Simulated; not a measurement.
[Co(CO)4]- (CoC4O4⁻) was relaxed with r2SCAN-D4 (def2-SVPD) in these states: charge -1 singlet, neutral doublet. The geometries follow in no particular order.

A:

| atom | x (Å) | y (Å) | z (Å) |
| --- | --- | --- | --- |
| Co1 | -0.177 | -0.155 | 0.190 |
| C2 | 0.881 | 0.771 | -0.944 |
| O3 | 1.552 | 1.360 | -1.664 |
| C4 | 0.441 | -1.827 | -0.162 |
| O5 | 0.857 | -2.867 | -0.412 |
| C6 | -1.793 | 0.313 | -0.499 |
| O7 | -2.792 | 0.632 | -0.963 |
| C8 | 0.340 | 0.628 | 1.747 |
| O9 | 0.692 | 1.145 | 2.708 |

B:

```xyz
9

Co    0.000   -0.001    0.000
C    -1.359    0.406   -1.039
O    -2.262    0.677   -1.729
C    -0.495   -1.228    1.160
O    -0.824   -2.042    1.930
C     0.530    1.440    0.858
O     0.882    2.397    1.426
C     1.324   -0.620   -0.979
O     2.204   -1.029   -1.629
```

Problem. Judge from the bond lengths which geometry belongs to which state (an estimate).

Solution. A is the neutral doublet (Co1–C6 1.818 Å, Co1–C8 1.818 Å, Co1–C4 1.818 Å); B is the charge -1 singlet (Co1–C6 1.759 Å, Co1–C8 1.759 Å, Co1–C4 1.759 Å).

The restricted singlet is unstable towards broken spin symmetry in Hartree–Fock (as tested in another run); at r2SCAN-D4/def2-SVPD this wasn't settled.

Of two timed runs behind this (r2SCAN-D4/def2-SVPD relaxation; inputs of 9 atoms), the shorter needed 14 s of wall time and the longer 73 s, on 4 threads of Arm Neoverse V1. Launch command: `dft run in.yaml --threads 4 --pin off --events-out ev --progress --plain --max-ram 4787MiB`. The hosts were shared, and the program was a development build.
